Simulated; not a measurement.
Neutral americium, 95 electrons, occupied as [Rn] 5f7 7s2.

All-electron calculation, scalar-relativistic Kohn-Sham, BLYP, spin-unpolarised, spherical densities, point nucleus. Program: a radial shooting solver on a logarithmic mesh with Libxc functionals.

Energy parts (eV):
part                       energy
total                  -827001.45
kinetic                 988448.15
electron-nucleus      -2108136.78
Hartree                 306340.79
exchange-correlation    -13653.61

Orbitals (lengths in bohr, moments of r in powers of bohr; r(90%) holds 90 % of the orbital's charge):
orbital	occ.	eigenvalue (eV)	r(90%)	<r^4>	<r>
1s	2	-125671.5	0.0241	1.639e-07	0.01298
2s	2	-23788.12	0.0853	0.00002210	0.05451
2p	6	-19510.31	0.0840	0.00002088	0.05131
3s	2	-6066.719	0.207	0.0007786	0.1408
3p	6	-4889.511	0.218	0.0009550	0.1459
3d	10	-3923.990	0.206	0.0007404	0.1329
4s	2	-1573.562	0.434	0.01548	0.3038
4p	6	-1189.899	0.474	0.02191	0.3289
4d	10	-823.0269	0.503	0.02725	0.3406
4f	14	-440.4603	0.515	0.02977	0.3339
5s	2	-353.0495	0.882	0.2674	0.6255
5p	6	-232.5310	1.00	0.4470	0.7065
5d	10	-110.9052	1.20	0.8992	0.8242
5f	7	-2.3014	2.27	18.24	1.371
6s	2	-50.6331	1.97	6.653	1.385
6p	6	-22.6457	2.54	18.31	1.748
7s	2	-3.7819	6.04	572.4	4.071

The highest occupied level is 5f at -2.301 eV. Summed over all electrons, <r^2> = 96.34 bohr^2, which gives a Langevin (diamagnetic) susceptibility term of -76.3 x 10^-6 cm^3/mol. The density falls to 0.001 e/bohr^3 at r = 5.18 bohr. For comparison, the ionisation energy in NIST's Atomic Spectra Database is 5.974 eV (measured). In exact Kohn-Sham theory the highest level is minus the ionisation energy, but local and semilocal functionals leave it too shallow, through self-interaction and a potential that decays too fast; potentials with the right tail come closer.

Beside tabulated values, note that spin-unpolarised runs miss the spin-polarisation part of the exchange energy of open shells, and scalar-relativistic runs lack spin-orbit coupling.

The run behind this needed 3.7 s of wall time on one thread (processor not recorded).
